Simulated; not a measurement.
Series CuX(CO): r2SCAN-D4/def2-TZVPD single points on relaxed structures, gas phase. Core potentials for I, no spin–orbit coupling. Binding counts from free atoms in the multiplicity of their measured ground term, without zero-point energy. Names give formal oxidation states. The structures are stationary points that may keep the symmetry of their start. Remarks come from the PBE and PBE0 runs and from stability tests at other levels; not every state was tested. A HOMO above zero means that the electron is unbound at that level and held by the basis, or that self-interaction error raises the level; the energy of removing that electron tells which.

```csv
species,atoms,state,geometry,HOMO (eV),LUMO (eV),gap (eV),vertical EA (eV),binding per atom (eV),point group (within 0.1 Å),remarks
Cu(CO)Cl (CuCClO),4,singlet,r2SCAN-D4/def2-TZVP,-7.08,-3.41,3.67,0.54,4.26,C∞v,HOMO above zero (-1 doublet)
Cu(CO)I (CuCIO),4,singlet,PBE0-D4/def2-SVP,-6.29,-3.40,2.90,0.68,4.02,C∞v,HOMO above zero (-1 doublet)
Cu(CO)H (CHCuO),4,singlet,PBE0-D4/def2-TZVP,-6.14,-3.14,3.00,0.32,3.87,C∞v,HOMO above zero (-1 doublet)
Cu(CO)(OH) (CHCuO2),5,singlet,PBE0-D4/def2-TZVP,-6.18,-3.00,3.18,0.17,4.24,–,HOMO above zero (-1 doublet)
Cu(CO)(CN) (CuC2NO),5,singlet,PBE0-D4/def2-SVP,-7.40,-3.90,3.50,1.09,5.00,C∞v,HOMO above zero (-1 doublet)
Cu(CO)(NH2) (CH2CuNO),6,singlet,B3LYP-D4/def2-SVP,-5.15,-2.86,2.29,0.14,3.95,Cs,HOMO above zero (-1 doublet)
Cu(CO)(OMe) (C2H3CuO2),8,singlet,PBE-D4/def2-SVP,-5.71,-3.06,2.66,0.31,4.18,–,HOMO above zero (-1 doublet)
Cu(CO)(SMe) (C2H3CuOS),8,singlet,r2SCAN-D4/def2-SVP,-5.33,-3.24,2.10,0.65,4.05,Cs,HOMO above zero (-1 doublet)
```

Task: Estimate the rows for Cu(CO)Br (CuCBrO) (singlet, PBE0-D4/def2-SVP geometry); Cu(CO)(SiH3) (CH3CuOSi) (singlet, B3LYP-D4/def2-SVP geometry); Cu(CO)Me (C2H3CuO) (singlet, PBE-D4/def2-SVP geometry); Cu(CO)(vinyl) (C3H3CuO) (singlet, r2SCAN-D4/def2-SVP geometry).

Result: 
| species | atoms | state | geometry | HOMO (eV) | LUMO (eV) | gap (eV) | vertical EA (eV) | binding per atom (eV) | point group (within 0.1 Å) | remarks |
| --- | --- | --- | --- | --- | --- | --- | --- | --- | --- | --- |
| Cu(CO)Br (CuCBrO) | 4 | singlet | PBE0-D4/def2-SVP | -6.71 | -3.42 | 3.29 | 0.60 | 4.16 | C∞v | HOMO above zero (-1 doublet) |
| Cu(CO)(SiH3) (CH3CuOSi) | 7 | singlet | B3LYP-D4/def2-SVP | -6.02 | -3.40 | 2.62 | 0.73 | 3.57 | C3v | HOMO above zero (-1 doublet) |
| Cu(CO)Me (C2H3CuO) | 7 | singlet | PBE-D4/def2-SVP | -5.80 | -3.09 | 2.70 | 0.26 | 4.08 | – | HOMO above zero (-1 doublet) |
| Cu(CO)(vinyl) (C3H3CuO) | 8 | singlet | r2SCAN-D4/def2-SVP | -5.88 | -3.14 | 2.74 | 0.47 | 4.37 | Cs | HOMO above zero (-1 doublet) |

The gap (eV) runs from 2.10 (Cu(CO)(SMe)) to 3.67 (Cu(CO)Cl). The vertical EA (eV) runs from 0.14 (Cu(CO)(NH2)) to 1.09 (Cu(CO)(CN)).

Time and hardware: 48 of the runs behind this (inputs of 4 to 8 atoms) took 0.8 to 94 s of wall time each (median 4.1 s), on 4 threads of various AMD EPYC, Arm Neoverse and Intel Xeon processors. Among them: PBE0-D4/def2-TZVP single point (12 runs, 4 to 8 atoms), 0.8 to 3.3 s each; r2SCAN-D4/def2-TZVPD single point (24 runs, 4 to 8 atoms), 1.9 to 94 s each; r2SCAN-D4/def2-TZVP relaxation (4 atoms), 8 s; PBE-D4/def2-SVP relaxation (2 runs, 7 to 8 atoms), 4.9 to 16 s each; PBE0-D4/def2-TZVP relaxation (2 runs, 4 to 5 atoms), 3.9 to 23 s each; B3LYP-D4/def2-SVP relaxation (2 runs, 6 to 7 atoms), 12 to 17 s each. Launch command: `dft run in.yaml --threads 4 --pin off --events-out ev --progress --plain --max-ram 3916MiB`. This isn't a like-for-like benchmark. The hosts were shared, so the times are rough. The program was a development build.
